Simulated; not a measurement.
Q: Ra XXXV, configuration [Kr] 4d10 4f8. Method: Dirac Kohn-Sham, relativistic LDA (MacDonald-Vosko exchange, VWN5 correlation), spin-unpolarised, spherical densities, finite nucleus; open shells fill j = l - 1/2 first; Fermi nuclear charge, rms radius 5.7211 fm; computed with a radial shooting solver on a logarithmic mesh with Libxc functionals. Some entries of the table are withheld. Estimate them.

| orbital | occ. | eigenvalue (eV) | <r> (bohr) |
|---|---|---|---|
| 1s1/2 | 2 | -104311.7 | (1) |
| 2s1/2 | 2 | -20144.58 | 0.06073 |
| 2p1/2 | 2 | (2) | 0.04943 |
| 2p3/2 | 4 | (3) | 0.05905 |
| 3s1/2 | 2 | -5878.550 | 0.1574 |
| 3p1/2 | 2 | -5567.296 | 0.1481 |
| 3p3/2 | 4 | -4872.283 | 0.1653 |
| 3d3/2 | 4 | -4366.477 | 0.1428 |
| 3d5/2 | 6 | -4221.150 | 0.1479 |
| 4s1/2 | 2 | -2251.333 | 0.3348 |
| 4p1/2 | 2 | -2111.819 | 0.3321 |
| 4p3/2 | 4 | -1918.321 | 0.3628 |
| 4d3/2 | 4 | -1692.590 | (4) |
| 4d5/2 | 6 | -1654.506 | (5) |
| 4f5/2 | 6 | -1364.720 | 0.3419 |
| 4f7/2 | 2 | -1354.171 | 0.3458 |

A: 
(1) 1s1/2 <r> (bohr): 0.01464
(2) 2p1/2 eigenvalue (eV): -19465.99
(3) 2p3/2 eigenvalue (eV): -16435.51
(4) 4d3/2 <r> (bohr): 0.3555
(5) 4d5/2 <r> (bohr): 0.3642

Run time: the calculation behind this took 0.15 s on one thread (processor not recorded).
